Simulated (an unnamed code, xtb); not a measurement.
PBE against CCSD(T) for [H3O2]+, multiplicity 1. Each level is taken at its own relaxed geometries (xtb for GFN1-xTB, GFN2-xTB; the unnamed code for the rest; where no basis is named, def2-TZVP; correlated levels with the program's default frozen cores; DFT functionals carry a dispersion term only where D3 is named).

The structure compared is the lowest at CCSD(T) among those that both levels reach and that pass the checks made (modes over 15 cm⁻¹, clear bonding, no singlet with degenerate open orbitals and, where defined, T1 under 0.022 for singlets or 0.03 for open shells and <S²> within 0.1 of the pure value). Its geometry at CCSD(T):

```xyz
5

O      0.8451    -0.3599     0.2092
O     -0.4605     0.1970    -0.1311
H      1.2195    -0.4672    -0.6939
H     -0.4935     1.0620     0.3469
H     -1.1105    -0.4320     0.2688
```
Charge +1, spin multiplicity 1.

```csv
quantity,GFN1-xTB,GFN2-xTB,BLYP/6-31G*,HF/STO-3G,PBE,r2SCAN0,MP2,CCSD(T),PBE − CCSD(T)
mean O–H bond (Å),0.993,0.995,1.004,1.007,0.996,0.978,0.988,0.987,+0.009
mean O–O bond (Å),1.394,1.418,1.503,1.428,1.467,1.424,1.439,1.460,+0.007
highest mode (cm⁻¹),3378,3288,3419,4198,3493,3716,3638,3622,-128
harmonic zero-point energy (kcal/mol),23.06,21.66,23.62,28.36,23.91,25.44,24.86,24.72,-0.81
```

The ab initio and DFT runs are restricted. Only some starts were tried; other isomers or loose complexes may lie lower. Modes are matched by rank, not by symmetry. 

CCSD(T) is a level with limits of its own, so these are differences from it and not errors. Differences are taken before rounding.
Bonds are judged by distance (1.2 times the sum of covalent radii, 1.32 for bridging hydrogen, 1.5 where pieces are held stiffly; atoms across a flat four-ring of two O, N, S or halogen bridges, and doubly bridged s-block atoms, are not joined).
